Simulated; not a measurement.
# Worked example: C4H9Br + C2H7NSn → C4H11N + C2H5BrSn

Species: C4H9Br (1-bromobutane) `CCCCBr`, singlet; C2H7NSn `C[CH2][Sn][NH2]`, singlet; C4H11N (butylamine) `CCCCN`, singlet; C2H5BrSn `C[CH2][Sn][Br]`, singlet. The partners trade Br for NH2: C–Br and Sn–NH2 bonds give way to C–NH2 and Sn–Br.

Shapes, held fixed at every level: PBE0-D4/def2-TZVP. Flexible molecules stand in one conformer, not always the lowest. Programs: an electronic-structure code. Electronic energies: no zero-point or thermal term.

At CCSD(T)/def2-TZVPP; 1 Eh = 2625.50 kJ/mol:

| species | energy (Eh) |
| --- | --- |
| C4H9Br | -2730.266627 |
| C2H7NSn | -348.614554 |
| C4H11N | -213.422660 |
| C2H5BrSn | -2865.486357 |

**Question.** Work out ΔE of the reaction at this level.

**Answer.** 
1. Products less reactants: (-213.422660) + (-2865.486357) − [(-2730.266627) + (-348.614554)] = -0.027836 Eh = -73.1 kJ/mol.

Other levels give -87.0 (PBE0-D4/def2-TZVPP) to -71.6 kJ/mol (MP2/def2-TZVPP). No measured value is set beside it here. For atoms past krypton def2 sets carry core potentials with scalar relativity. Relativity is left out for Br unless named. Correlated rows may include outer-core shells of Br, Sn, which these sets cover unevenly.

Cost: 27 timed runs behind this (inputs of 9 to 16 atoms) took 1.8 s to 3 min of wall time each (median 6 s), on 2 to 4 threads of various AMD EPYC, Arm Neoverse and Intel Xeon processors, plus one NVIDIA H100 GPU for 7 of the runs. The hosts and some GPUs were shared, so the times are rough. The program was a development build.
